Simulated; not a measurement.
All-electron atom: the zinc ion Zn3+ in [Ne] 3s2 3p5.75 3d9.25 (fractional occupations, a model configuration). All-electron calculation, scalar-relativistic Kohn-Sham, r2SCAN, spin-polarised, spherical densities, finite nucleus; open shells are filled with parallel spins first; meta-GGA in the generalised Kohn-Sham scheme; Fermi nuclear charge, rms radius 3.9283 fm. Program: a radial shooting solver on a logarithmic mesh with Libxc functionals.

Normalised radial functions P(r) = r R(r), r in bohr:

| r | 3s down | 3p up | 3p down |
|---|---|---|---|
| 0.003417 | 0.1273 | 0.0039 | 0.0038 |
| 0.004343 | 0.1563 | 0.0060 | 0.0060 |
| 0.005521 | 0.1903 | 0.0094 | 0.0094 |
| 0.007019 | 0.2292 | 0.0146 | 0.0145 |
| 0.008923 | 0.2723 | 0.0226 | 0.0225 |
| 0.01125 | 0.3160 | 0.0343 | 0.0342 |
| 0.01431 | 0.3598 | 0.0524 | 0.0523 |
| 0.01819 | 0.3963 | 0.0792 | 0.0790 |
| 0.02312 | 0.4163 | 0.1180 | 0.1176 |
| 0.02939 | 0.4075 | 0.1723 | 0.1717 |
| 0.03736 | 0.3553 | 0.2454 | 0.2446 |
| 0.04712 | 0.2501 | 0.3350 | 0.3339 |
| 0.0599 | 0.0767 | 0.4436 | 0.4421 |
| 0.07614 | -0.1561 | 0.5563 | 0.5545 |
| 0.0968 | -0.4158 | 0.6476 | 0.6454 |
| 0.1231 | -0.6365 | 0.6776 | 0.6752 |
| 0.1552 | -0.7257 | 0.6020 | 0.5998 |
| 0.1973 | -0.6013 | 0.3752 | 0.3735 |
| 0.2508 | -0.2194 | -0.0078 | -0.0084 |
| 0.3188 | 0.3539 | -0.4914 | -0.4904 |
| 0.4053 | 0.9370 | -0.9523 | -0.9497 |
| 0.5111 | 1.2983 | -1.2356 | -1.2327 |
| 0.6498 | 1.3283 | -1.2658 | -1.2641 |
| 0.826 | 1.0547 | -1.0512 | -1.0518 |
| 1.05 | 0.6572 | -0.7122 | -0.7149 |
| 1.335 | 0.3152 | -0.3874 | -0.3906 |
| 1.684 | 0.1158 | -0.1683 | -0.1709 |
| 2.14 | 0.0285 | -0.0522 | -0.0535 |
| 2.721 | 0.0044 | -0.0110 | -0.0114 |

3s down: eigenvalue -174.74 eV, 2 radial nodes at r = 0.0652, 0.277 bohr, <r> = 0.677 bohr, 90 % of the charge inside 1.01 bohr. 3p up: eigenvalue -128.84 eV, 1 radial node at r = 0.250 bohr, <r> = 0.705 bohr, 90 % of the charge inside 1.08 bohr. 3p down: eigenvalue -127.11 eV, 1 radial node at r = 0.250 bohr, <r> = 0.707 bohr, 90 % of the charge inside 1.09 bohr.

Run time: the calculation behind this took 0.15 s (wall time) on one thread (processor not recorded).
